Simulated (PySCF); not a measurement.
C$_{6}$H$_{5}$, charge +1, singlet, at a GFN2-xTB geometry (a state made from the parent by changing its charge); CISD/STO-3G (PySCF).

The PySCF input:
```python
from pyscf import gto, scf, ci

mol = gto.Mole()
mol.atom = '''
    C    -1.20625571    0.30686346    0.01768822
    C    -0.47037511    1.40125300    0.00954867
    C     0.89466640    1.01448359   -0.01054969
    C     1.25177523   -0.31844333   -0.01835571
    C     0.30117292   -1.31869719   -0.00698579
    C    -1.08274824   -1.00614870    0.01322593
    H    -0.76997613    2.43505510    0.01592288
    H     1.62193312    1.81476787   -0.01917587
    H     2.30089124   -0.58533149   -0.03373968
    H     0.55764352   -2.36923774   -0.01278488
    H    -1.83990468   -1.77111870    0.02234774
'''
mol.basis = 'sto-3g'
mol.charge = 1
mol.verbose = 5
mol.build()

mf = scf.RHF(mol)
mf.kernel()

myci = ci.CISD(mf)
myci.kernel()
print('E(CISD) = %.10f' % myci.e_tot)
mf.analyze()
```

It wrote (shortened):

```
PySCF version 2.14.0

[INPUT] verbose = 5
[INPUT] max_memory = 4000
[INPUT] num. atoms = 11
[INPUT] num. electrons = 40
[INPUT] charge = 1
[INPUT] spin (= nelec alpha-beta = 2S) = 0
[INPUT] symmetry False subgroup None
[INPUT] Mole.unit = angstrom
[INPUT] Symbol           X                Y                Z      unit          X                Y                Z       unit  Magmom
[...]
[INPUT] ---------------- BASIS SET ----------------
[INPUT] l, kappa, [nprim/nctr], expnt,             c_1 c_2 ...
[INPUT] C
[...]
                                13.045096         0.53532814
                                3.5305122         0.44463454
[...]
                                0.6834831         0.39951283
                                0.2222899         0.70011547
[...]
                                0.6834831         0.60768372
                                0.2222899         0.39195739
[INPUT] H
[...]
                                0.62391373        0.53532814
                                0.1688554         0.44463454

nuclear repulsion = 197.271151505454
number of shells = 23
number of NR pGTOs = 105
number of NR cGTOs = 35
basis = sto-3g
ecp = {}

******** <class 'pyscf.scf.hf.RHF'> ********
method = RHF
initial guess = minao
damping factor = 0
level_shift factor = 0
DIIS = <class 'pyscf.scf.diis.CDIIS'>
diis_start_cycle = 1
diis_space = 8
diis_damp = 0
SCF conv_tol = 1e-09
SCF conv_tol_grad = None
SCF max_cycles = 50
direct_scf = True
direct_scf_tol = 1e-13
Set gradient conv threshold to 3.16228e-05
Initial guess from minao.
E1 = -696.9441037458887  E2 = 270.36046726944835  Ecoul = 304.4853063524624  Exc = -34.124839083014024
init E= -229.312484970986
cond(S) = 15.955738571676358
[...]
  mo_energy =
[-1.10996902e+01 -1.10978406e+01 -1.10947077e+01 -1.10881375e+01
 -1.10880109e+01 -1.10787397e+01 -1.66293185e+00 -1.29483278e+00
 -1.25298494e+00 -8.85233976e-01 -8.23796674e-01 -6.54275044e-01
 -5.30458248e-01 -4.92010096e-01 -4.27905228e-01 -3.93861899e-01
 -3.72674768e-01 -3.26348723e-01 -1.94455059e-01 -1.88109160e-01
 -2.64296507e-03  1.38911323e-01  1.87395055e-01  3.82568026e-01
  4.61747380e-01  5.25518188e-01  5.42471046e-01  5.58286196e-01
  6.08584446e-01  7.39865086e-01  7.41638109e-01  7.95854124e-01
  8.85132300e-01  1.04045892e+00  1.09774338e+00]
E1 = -685.9392185353149  E2 = 261.75928603204665  Ecoul = 294.1906409176916  Exc = -32.431354885644964
cycle= 1 E= -226.908780997814  delta_E=  2.4  |g|= 0.406  |ddm|= 4.59
[...]
  mo_energy =
[-11.6194198  -11.39902281 -11.39899508 -11.32879202 -11.32873025
 -11.2418383   -1.4654956   -1.29635247  -1.24218686  -1.07290956
  -1.02312337  -0.9227036   -0.88795035  -0.82397861  -0.81385478
  -0.80174283  -0.70894626  -0.70831426  -0.58165468  -0.57811031
  -0.23483     -0.04246655  -0.02700126   0.21829381   0.29560123
   0.38241623   0.39638036   0.46931537   0.47236927   0.55405922
   0.6038027    0.60766352   0.70445712   0.8317104    0.84506258]
E1 = -687.1440800741399  E2 = 262.9001937813548  Ecoul = 295.363720083377  Exc = -32.46352630202222
cycle= 2 E= -226.972734787331  delta_E= -0.064  |g|= 0.143  |ddm|= 0.741
[...]
  mo_energy =
[-11.40957906 -11.33703116 -11.33697517 -11.33570839 -11.3356881
 -11.32061436  -1.40315541  -1.25102178  -1.22886718  -1.04999389
  -1.00656119  -0.91189943  -0.85958421  -0.82880787  -0.79093977
  -0.75820794  -0.72770666  -0.72146953  -0.57337756  -0.54925572
  -0.13500859  -0.01996712   0.01244348   0.23516875   0.34673754
   0.3874771    0.40474592   0.46422227   0.48458218   0.57079047
   0.59437818   0.62604756   0.71653582   0.85855484   0.88530768]
E1 = -687.2047053338141  E2 = 262.95219159512897  Ecoul = 295.43048841818677  Exc = -32.4782968230578
cycle= 3 E= -226.981362233231  delta_E= -0.00863  |g|= 0.062  |ddm|= 0.266
[...]
  mo_energy =
[-1.14487010e+01 -1.13384583e+01 -1.13384365e+01 -1.13038067e+01
 -1.13037536e+01 -1.12835838e+01 -1.39941462e+00 -1.24608803e+00
[...]
converged SCF energy = -226.983580505363
E(RCISD) = -227.3333830229051  E_corr = -0.3498025175421091
E(CISD) = -227.3333830229
Total Energy =                        -226.983580505363022
[...]
3 C 2pz         -0.00411   0.00038   0.00105   0.00030   0.00024
4 C 1s          -0.00070   0.00126   0.00593   0.00591   0.00021
4 C 2s           0.06187  -0.08042  -0.41364  -0.45712  -0.03927
4 C 2px          0.23497   0.06954  -0.06613   0.15438   0.11166
4 C 2py         -0.16931  -0.28644  -0.01933   0.08775  -0.33927
4 C 2pz         -0.00367  -0.00158   0.00089  -0.00200  -0.00228
5 C 1s           0.00195  -0.00336  -0.00210  -0.00322   0.00173
5 C 2s          -0.10282   0.26786   0.14644   0.21410  -0.15885
5 C 2px          0.25525  -0.05988   0.06256   0.29594   0.34277
5 C 2py         -0.19807  -0.26049  -0.20047  -0.03078   0.05439
5 C 2pz         -0.00402   0.00031  -0.00130  -0.00425  -0.00473
6 H 1s           0.12302   0.40716  -0.18929  -0.03645  -0.32484
7 H 1s          -0.28221   0.24844   0.26316  -0.31871   0.29425
8 H 1s          -0.41574   0.00000  -0.24446   0.00000  -0.00000
9 H 1s          -0.28221  -0.24844   0.26316   0.31871  -0.29425
10 H 1s          0.12302  -0.40716  -0.18929   0.03645   0.32484
               #31       #32       #33       #34       #35
0 C 1s           0.00174  -0.00279   0.00000  -0.00266   0.00000
0 C 2s          -0.22979   0.19086  -0.00000   0.24704  -0.00000
0 C 2px         -0.08475   0.26832   0.07552   0.20546   0.13773
0 C 2py          0.02156  -0.06826   0.29690  -0.05227   0.54146
0 C 2pz          0.00124  -0.00393  -0.00045  -0.00301  -0.00083
1 C 1s           0.00131   0.00250   0.00317   0.00242   0.00217
1 C 2s          -0.14418  -0.16407  -0.27993  -0.13755  -0.17664
1 C 2px         -0.21771  -0.17870  -0.03415  -0.11645   0.29903
1 C 2py         -0.23456   0.22134   0.16216   0.32604   0.29548
1 C 2pz          0.00259   0.00298   0.00082   0.00232  -0.00362
2 C 1s          -0.00043  -0.00107   0.00132  -0.00222  -0.00071
2 C 2s           0.05069   0.09371  -0.15403   0.17264   0.05393
2 C 2px         -0.25568  -0.09418  -0.35920  -0.23555   0.09683
2 C 2py          0.15199   0.38967   0.21053  -0.24069  -0.25494
2 C 2pz          0.00393   0.00214   0.00551   0.00283  -0.00190
3 C 1s          -0.00458  -0.00265   0.00000   0.00245  -0.00000
3 C 2s           0.38224   0.25902  -0.00000  -0.16849   0.00000
3 C 2px          0.28563  -0.31401   0.12791   0.37703  -0.07905
3 C 2py         -0.07266   0.07988   0.50284  -0.09591  -0.31077
3 C 2pz         -0.00419   0.00460  -0.00077  -0.00553   0.00047
4 C 1s          -0.00043  -0.00107  -0.00132  -0.00222   0.00071
4 C 2s           0.05068   0.09371   0.15403   0.17264  -0.05393
4 C 2px         -0.29723  -0.26893   0.41614  -0.09191  -0.20688
4 C 2py         -0.01133  -0.29730   0.01329   0.32399  -0.17768
4 C 2pz          0.00418   0.00319  -0.00586   0.00197   0.00256
5 C 1s           0.00131   0.00250  -0.00317   0.00242  -0.00217
5 C 2s          -0.14418  -0.16407   0.27993  -0.13755   0.17664
5 C 2px         -0.07917  -0.26274   0.10749  -0.25808  -0.12150
5 C 2py          0.31008  -0.10904   0.12613  -0.23076   0.40246
5 C 2pz          0.00176   0.00349  -0.00126   0.00317   0.00255
6 H 1s           0.20535  -0.12529  -0.00351  -0.17826  -0.06417
7 H 1s           0.03453  -0.23050   0.12456   0.15596   0.05622
8 H 1s          -0.43735   0.14975  -0.00000  -0.19489   0.00000
9 H 1s           0.03453  -0.23050  -0.12456   0.15596  -0.05622
10 H 1s          0.20535  -0.12529   0.00351  -0.17826   0.06417
 ** Mulliken pop on meta-lowdin orthogonal AOs  **
 ** Mulliken pop  **
[...]
 ** Mulliken atomic charges  **
charge of    0C =      0.37140
charge of    1C =     -0.02394
charge of    2C =      0.04159
charge of    3C =      0.00515
charge of    4C =      0.04159
charge of    5C =     -0.02394
charge of    6H =      0.14094
charge of    7H =      0.10431
charge of    8H =      0.09763
charge of    9H =      0.10431
charge of   10H =      0.14094

WARN: System has nonzero charge 1; the dipole moment is origin-dependent.
Location of origin: [0. 0. 0.]

Dipole moment(X, Y, Z, Debye): -1.90009,  0.48337,  0.02786
```
